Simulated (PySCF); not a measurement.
A PySCF script (with the pyscf-properties extension) for the NMR shieldings of `CC[O][GaH][NH]C`, C$_{3}$H$_{10}$GaNO, on a GFN2-xTB geometry:

```python
import basis_set_exchange as bse
import numpy as np
from pyscf import gto, dft
from pyscf.prop import nmr

atoms = """
C     2.803458   -0.262332   -0.678541
C     2.260832   -0.146969    0.740038
O     0.857343   -0.033765    0.767504
Ga   -0.520468    0.032625   -0.282345
N    -2.079526    0.188879    0.640433
C    -3.422727    0.280050    0.083605
H     2.513161    0.621054   -1.249982
H     3.887876   -0.343939   -0.668133
H     2.378402   -1.145401   -1.158614
H     2.686538    0.737993    1.230006
H     2.544576   -1.033055    1.322109
H    -0.520523   -0.032189   -1.820143
H    -2.076552    0.237753    1.652904
H    -4.056961   -0.545901    0.422733
H    -3.909711    1.223881    0.351610
H    -3.353315    0.230262   -1.005547
"""
names = dict.fromkeys(["C", "O", "Ga", "N", "H"], "pcSseg-1")
basis = {el: gto.basis.parse(bse.get_basis(n, elements=[el], fmt="nwchem")) for el, n in names.items()}
mol = gto.M(atom=atoms, basis=basis, charge=0, verbose=0)
mf = dft.RKS(mol, xc="PBE0")
mf.grids.level = 2
mf.grids.alignment = dft.numint.BLKSIZE   # the property module wants whole blocks of grid points
mf.conv_tol = 1e-9
mf.kernel()

calc = nmr.RKS(mf)   # GIAO
C = mf.mo_coeff
Co = C[:, mf.mo_occ > 0]
resp = mf.gen_response(singlet=True, hermi=2)
def vind(x):   # induced exchange potential for any number of trial vectors
    d = np.einsum("pi,xij,qj->xpq", C, 2 * x.reshape(-1, C.shape[1], Co.shape[1]), Co, optimize=True)
    return np.einsum("xpq,pi,qj->xij", resp(d - d.transpose(0, 2, 1)), C, Co, optimize=True).ravel()
mo1, _ = nmr.rhf.solve_mo1(calc, with_cphf=vind)
sigma = calc.kernel(mo1)
for i, s in enumerate(sigma):   # ppm
    print("%2d %-2s %9.2f" % (i, mol.atom_pure_symbol(i), np.trace(s) / 3))
```

Question: What are the results?

Answer: 
```
 0 C     161.99
 1 C     117.73
 2 O     238.96
 3 Ga   1423.65
 4 N     204.85
 5 C     151.29
 6 H      30.28
 7 H      30.43
 8 H      30.28
 9 H      27.32
10 H      27.32
11 H      26.36
12 H      29.93
13 H      28.54
14 H      28.55
15 H      28.69
```

These numbers come from an equivalent density-fitted implementation of the same equations, which agrees with the script to about 0.01 ppm for H and up to a few tenths of a ppm for heavy atoms, so last digits may differ.

Relativistic effects, spin–orbit coupling among them, are left out; they matter for Ga and for the light atoms bonded to it.

Size and cost of the density-fitted run: 176 basis functions, 25 s wall time on 1 thread of an Intel Xeon Platinum 8488C, shared host; peak memory 0.84 GiB.
